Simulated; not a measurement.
Species: Bk2+. Configuration: [Rn] 5f9 (the NIST ground configuration).

Calculated with a radial shooting solver on a logarithmic mesh with Libxc functionals: scalar-relativistic Kohn-Sham, r2SCAN, spin-polarised, spherical densities, finite nucleus; open shells are filled with parallel spins first (spin-orbit coupling, left out, can overturn this in heavy ions); meta-GGA in the generalised Kohn-Sham scheme; Fermi nuclear charge, rms radius 5.82 fm (estimated from 0.836 A^(1/3) + 0.57 fm).

Energy parts (eV):
total: -872162.87
kinetic: 1048963.01
electron-nucleus: -2227951.35
Hartree: 320974.68
exchange-correlation: -14149.21

Orbitals (lengths in bohr, moments of r in powers of bohr; r(max) is where P^2 peaks):
1s up: occ. 1; eigenvalue (eV) -132215.4; r(max) 0.007358; <1/r> 135.3; <r^2> 0.0002247
1s down: occ. 1; eigenvalue (eV) -132215.4; r(max) 0.007358; <1/r> 135.3; <r^2> 0.0002247
2s up: occ. 1; eigenvalue (eV) -25285.05; r(max) 0.04442; <1/r> 31.95; <r^2> 0.003331
2s down: occ. 1; eigenvalue (eV) -25285.05; r(max) 0.04442; <1/r> 31.95; <r^2> 0.003331
2p up: occ. 3; eigenvalue (eV) -20601.58; r(max) 0.03857; <1/r> 25.86; <r^2> 0.003069
2p down: occ. 3; eigenvalue (eV) -20601.58; r(max) 0.03857; <1/r> 25.86; <r^2> 0.003069
3s up: occ. 1; eigenvalue (eV) -6517.650; r(max) 0.1261; <1/r> 11.73; <r^2> 0.02133
3s down: occ. 1; eigenvalue (eV) -6516.778; r(max) 0.1261; <1/r> 11.73; <r^2> 0.02133
3p up: occ. 3; eigenvalue (eV) -5229.618; r(max) 0.1302; <1/r> 10.03; <r^2> 0.02339
3p down: occ. 3; eigenvalue (eV) -5228.697; r(max) 0.1302; <1/r> 10.03; <r^2> 0.02339
3d up: occ. 5; eigenvalue (eV) -4197.413; r(max) 0.1069; <1/r> 9.234; <r^2> 0.01960
3d down: occ. 5; eigenvalue (eV) -4196.712; r(max) 0.1069; <1/r> 9.235; <r^2> 0.01959
4s up: occ. 1; eigenvalue (eV) -1729.520; r(max) 0.2802; <1/r> 5.129; <r^2> 0.09728
4s down: occ. 1; eigenvalue (eV) -1729.123; r(max) 0.2802; <1/r> 5.127; <r^2> 0.09732
4p up: occ. 3; eigenvalue (eV) -1308.315; r(max) 0.3018; <1/r> 4.455; <r^2> 0.1150
4p down: occ. 3; eigenvalue (eV) -1308.074; r(max) 0.3018; <1/r> 4.454; <r^2> 0.1151
4d up: occ. 5; eigenvalue (eV) -913.4150; r(max) 0.3045; <1/r> 4.019; <r^2> 0.1249
4d down: occ. 5; eigenvalue (eV) -913.1052; r(max) 0.3045; <1/r> 4.018; <r^2> 0.1249
4f up: occ. 7; eigenvalue (eV) -507.3060; r(max) 0.2624; <1/r> 3.676; <r^2> 0.1204
4f down: occ. 7; eigenvalue (eV) -506.6022; r(max) 0.2625; <1/r> 3.676; <r^2> 0.1203
5s up: occ. 1; eigenvalue (eV) -404.3986; r(max) 0.5762; <1/r> 2.336; <r^2> 0.4077
5s down: occ. 1; eigenvalue (eV) -401.9981; r(max) 0.5750; <1/r> 2.346; <r^2> 0.4053
5p up: occ. 3; eigenvalue (eV) -272.0355; r(max) 0.6421; <1/r> 2.002; <r^2> 0.5215
5p down: occ. 3; eigenvalue (eV) -268.6749; r(max) 0.6404; <1/r> 2.011; <r^2> 0.5182
5d up: occ. 5; eigenvalue (eV) -139.2670; r(max) 0.7183; <1/r> 1.678; <r^2> 0.7107
5d down: occ. 5; eigenvalue (eV) -135.1949; r(max) 0.7160; <1/r> 1.686; <r^2> 0.7079
5f up: occ. 7; eigenvalue (eV) -18.9040; r(max) 0.8951; <1/r> 1.116; <r^2> 1.772
5f down: occ. 2; eigenvalue (eV) -15.1343; r(max) 0.8968; <1/r> 1.086; <r^2> 1.976
6s up: occ. 1; eigenvalue (eV) -70.8982; r(max) 1.215; <1/r> 0.9975; <r^2> 1.975
6s down: occ. 1; eigenvalue (eV) -67.6611; r(max) 1.222; <1/r> 0.9810; <r^2> 2.031
6p up: occ. 3; eigenvalue (eV) -39.3964; r(max) 1.465; <1/r> 0.7797; <r^2> 3.080
6p down: occ. 3; eigenvalue (eV) -37.3001; r(max) 1.482; <1/r> 0.7614; <r^2> 3.204

The highest occupied level is 5f down at -15.134 eV. The spin density at the nucleus is -8.0 e/bohr^3 (1s 0.1, 2s -1.5, 3s -29.4, 4s 38.0, 5s -116.2, 6s 101.1). The electron density at the nucleus is 1.054e+07 e/bohr^3 (large components only). The density falls to 0.001 e/bohr^3 at r = 3.59 bohr. For comparison, the ionisation energy in NIST's Atomic Spectra Database is 21.6 eV (semi-empirical). In exact Kohn-Sham theory the highest level is minus the ionisation energy, but local and semilocal functionals leave it too shallow, through self-interaction and a potential that decays too fast; potentials with the right tail come closer. Summed over all electrons, <r^2> = 54.46 bohr^2, which gives a Langevin (diamagnetic) susceptibility term of -43.1 x 10^-6 cm^3/mol.

Run time: the calculation behind this needed 0.3 s (wall time) on one thread (processor not recorded).
